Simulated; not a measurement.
Isoelectronic series with 31 electrons, all held in the configuration [Ar] 3d10 4s2 4p1, which need not be the ground one along the series. Method: Dirac Kohn-Sham, BLYP, spin-unpolarised, spherical densities, finite nucleus; open shells are shared between the two j in proportion to 2j + 1; Fermi nuclear charge, rms radius of each element as measured or else 0.836 A^(1/3) + 0.57 fm; computed with a radial shooting solver on a logarithmic mesh with Libxc functionals. Total energies (hartree) and orbital eigenvalues (eV):

ion    E (hartree)      4p3/2      4p1/2      4s1/2      3d5/2
Ga     -1944.39710    -2.4758    -2.5923    -8.9043   -18.8517
Ag16+  -5221.20312  -388.0869  -395.9848  -433.5854  -745.3312
Cs24+   -7522.0763  -754.9371  -775.0344  -828.6429  -1409.565
Eu32+  -10293.6016  -1235.123  -1277.856  -1348.365  -2268.086
Lu40+  -13567.3136  -1829.776  -1911.073  -1999.650  -3320.265
Au48+  -17385.4900  -2540.726  -2684.148  -2792.259  -4566.068
Fr56+  -21804.6133  -3370.325  -3610.190  -3739.495  -6005.750
Am64+  -26903.2817  -4321.377  -4707.541  -4859.725  -7639.672
Lr72+  -32794.7695  -5397.099  -6002.704  -6178.913  -9468.157
Rg80+  -39643.5724  -6601.101  -7535.701  -7733.806  -11491.41

Time and hardware: 10 timed runs behind this took 0.08 to 2.5 s of wall time each (median 0.09 s), on one thread of Arm Neoverse V2. The hosts were shared, so the times are rough.
